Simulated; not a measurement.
**One elementary step**

Start structure (AlSiNH$_{8}$O$_{2}$F, doublet), relaxed at PBE0-D4/def2-TZVP:

Al1  (-1.451, 0.673, -0.303)
O2  (-0.427, -0.707, 0.039)
Si3  (-0.343, -2.300, -0.317)
F4  (-1.871, 0.784, -1.922)
H5  (0.685, 1.850, 0.434)
N6  (-0.031, 2.106, -0.261)
H7  (0.979, -0.107, 1.071)
O8  (1.617, 0.556, 1.397)
H9  (0.492, -2.973, 0.716)
H10  (-1.692, -2.928, -0.320)
H11  (0.287, -2.524, -1.646)
H12  (-0.392, 3.029, -0.046)
H13  (0.412, 2.153, -1.176)
H14  (1.735, 0.388, 2.334)
(Å)

The step: AlSiH₃OF ([F][Al][O][SiH3]) + H₂O + NH₃ → AlNH₂F ([NH2][Al][F]) + SiH₄O ([OH][SiH3]) + H₂O (still joined by a long Al–O bond); bonds formed: O2–H7, H5–O8; bonds broken: H5–N6, H7–O8; bonds weakened to dative contacts: Al1–O2. Basis: def2-TZVPP and def2-QZVPP; cores frozen in the correlated methods; orbitals are unrestricted. Extrapolation: Hartree–Fock as exp(−7.88 √X), correlation as X^−2.97. Energies below are by CCSD(T) at an estimated basis limit (MP2 extrapolated from triple and quadruple zeta, plus CCSD(T) − MP2 in triple zeta).

Question: What are the electronic barrier and the energy of the step, from the start structure to the end structure? (An estimate is asked for; the value comes from the calculation.)

Answer: By the calculation: Barrier 98.8 kJ/mol; step energy 92.2 kJ/mol (uphill); reverse barrier, their difference, 6.6 kJ/mol. Barrier and step energy count from the start structure, the reverse barrier from the end structure.

The saddle point: One imaginary mode of 369i cm⁻¹.
```json
{"pair": "O2–H7", "start (Å)": "1.84", "saddle (Å)": "1.11", "end (Å)": "1.04"}
{"pair": "H5–O8", "start (Å)": "1.86", "saddle (Å)": "1.08", "end (Å)": "1.03"}
{"pair": "Al1–O2", "start (Å)": "1.75", "saddle (Å)": "1.89", "end (Å)": "1.92"}
{"pair": "H5–N6", "start (Å)": "1.03", "saddle (Å)": "1.50", "end (Å)": "1.65"}
{"pair": "H7–O8", "start (Å)": "0.98", "saddle (Å)": "1.32", "end (Å)": "1.46"}
```

Zero-point energy (harmonic, PBE0-D4): ZPE is 252.6 kJ/mol at the start and 239.2 kJ/mol at the saddle, so the barrier goes from 98.8 to 85.4 kJ/mol.

T1 diagnostic: at most 0.013. ⟨S²⟩ of the unrestricted Hartree–Fock references: 0.75 (a pure state has 0.75).

Labels in which every atom is bracketed show which atoms are joined, not bond orders.

For scale, one of the runs: CCSD(T)/def2-TZVPP, 320 basis functions, launched by `dft run in.yaml --threads 4 --pin off --events-out ev --progress --plain --max-ram 66560MiB --backend cuda --devices 0, --max-vram 37GiB`. The run took 31 s on 4 CPU threads of an AMD EPYC 7R13 and a share of one NVIDIA H100 (shared host), with 0.84 GiB of host memory at its peak.
